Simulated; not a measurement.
Program: an electronic-structure code. Geometries: PBE0-D4/def2-TZVP. ΔE: electronic, gas phase. CCSD(T)/CBS is the MP2 limit (def2-TZVPP, def2-QZVPP) plus CCSD(T) − MP2 in def2-TZVPP, frozen cores. This one scheme is used for every species. DFT in def2-TZVPP. B3LYP here is the variant with VWN-RPA as its local correlation; programs differ in this.

Reaction (silylene formation by 1,1-elimination): `FC1([SiH3])N[SiH2]1` → `FC1N[SiH2]1` + `[SiH2]`

```tsv
level	ΔE (eV)	difference from CCSD(T)/CBS
PBE-D4	2.43	0.06
r2SCAN-D4	2.58	0.21
PBE0-D4	2.47	0.10
B3LYP-D4	2.33	-0.04
ωB97X-V	2.46	0.09
ωB97M-V	2.32	-0.05
B2PLYP	2.30	-0.07
PBE	2.33	-0.04
r2SCAN	2.56	0.19
PBE0	2.38	0.01
B3LYP	2.17	-0.20
HF/def2-TZVPP	2.06	-0.31
MP2/def2-TZVPP	2.49	0.12
SCS-MP2/def2-TZVPP	2.36	-0.01
CCSD/def2-TZVPP	2.22	-0.15
CCSD(T)/def2-TZVPP	2.28	-0.09
HF/def2-QZVPP	2.07	-0.30
MP2/def2-QZVPP	2.54	0.17
SCS-MP2/def2-QZVPP	2.41	0.04
HF/CBS(def2)	2.07	-0.30
MP2/CBS(def2)	2.58	0.21
CCSD/CBS(def2)	2.30	-0.07
CCSD(T)/CBS	2.37	0
```

Largest T1 diagnostic among the species: 0.014.

From PBE to PBE0 (25 % exact exchange), in def2-TZVPP and without D4, ΔE moves by +0.06 eV. In def2-TZVPP, CCSD(T) changes the Hartree–Fock value by +0.22 eV (the triples alone add +0.07 eV) and MP2 changes it by +0.43 eV.

CCSD(T)/CBS has its own doubt, a few kJ/mol and more with outer-core shells, so smaller differences from it don't rank the levels.

Wall-clock times of runs on species here (3 to 11 atoms): CCSD(T)/def2-QZVPP single point, 2.1 s on 2 threads; B97M-V/def2-TZVPP single point (2 runs), 0.65 to 9.5 s each on 2 threads; wB97M-V/def2-TZVPP single point (3 runs), 0.85 to 14 s each on 2 to 4 threads; PBE0-D4/def2-TZVP relaxation (3 runs), 1.3 to 83 s each on 2 to 4 threads. The processor was Arm Neoverse V1 (where recorded). Some hosts were shared, and the program was a development build.
